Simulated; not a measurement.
At I, 85 electrons, occupied as [Xe] 4f14 5d9.5 6s2 6p5.5 (fractional occupations, a model configuration).

Calculated with a radial shooting solver on a logarithmic mesh with Libxc functionals: Dirac Kohn-Sham, PBE, spin-unpolarised, spherical densities, finite nucleus; open shells fill j = l - 1/2 first; Fermi nuclear charge, rms radius 5.5391 fm.

Energy parts (hartree):
total: -22918.9669
kinetic: 27020.4123
electron-nucleus: -58274.2013
Hartree: 8750.2344
exchange-correlation: -415.4122

Orbitals (lengths in bohr, moments of r in powers of bohr):
orbital  occ.  eigenvalue (hartree)       <r^4>   <1/r>
1s1/2       2             -3515.960   2.957e-07   107.1
2s1/2       2             -636.9465  0.00004170   26.67
2p1/2       2             -612.8633  0.00002434   26.64
2p3/2       4             -517.3269  0.00004102   20.80
3s1/2       2             -155.4670    0.001496   9.767
3p1/2       2             -144.4824    0.001286   9.680
3p3/2       4             -122.9458    0.001886   8.150
3d3/2       4             -104.9434    0.001222   8.051
3d5/2       6             -100.4140    0.001368   7.719
4s1/2       2             -36.69082     0.03197   4.162
4p1/2       2             -31.85628     0.03331   4.054
4p3/2       4             -26.47788     0.04773   3.526
4d3/2       4             -18.61249     0.05334   3.335
4d5/2       6             -17.60932     0.05922   3.218
4f5/2       6              -7.36059     0.07869   2.906
4f7/2       8              -7.12185     0.08312   2.862
5s1/2       2              -6.91952      0.6893   1.771
5p1/2       2              -5.18782      0.8888   1.655
5p3/2       4              -4.08708       1.315   1.462
5d3/2       4              -1.61208       3.030   1.205
5d5/2     5.5              -1.46570       3.475   1.162
6s1/2       2              -0.73722       26.85  0.6737
6p1/2       2              -0.34595       62.86  0.5549
6p3/2     3.5              -0.23039       118.0  0.4738

The highest occupied level is 6p3/2 at -6.269 eV. Summed over all electrons, <r^2> = 77.11 bohr^2, which gives a Langevin (diamagnetic) susceptibility term of -61.1 x 10^-6 cm^3/mol. The density falls to 0.001 e/bohr^3 at r = 4.64 bohr. The electron density at the nucleus is 3.504e+06 e/bohr^3.

Time and hardware: the calculation behind this took 0.24 s (wall time) on one thread (processor not recorded).
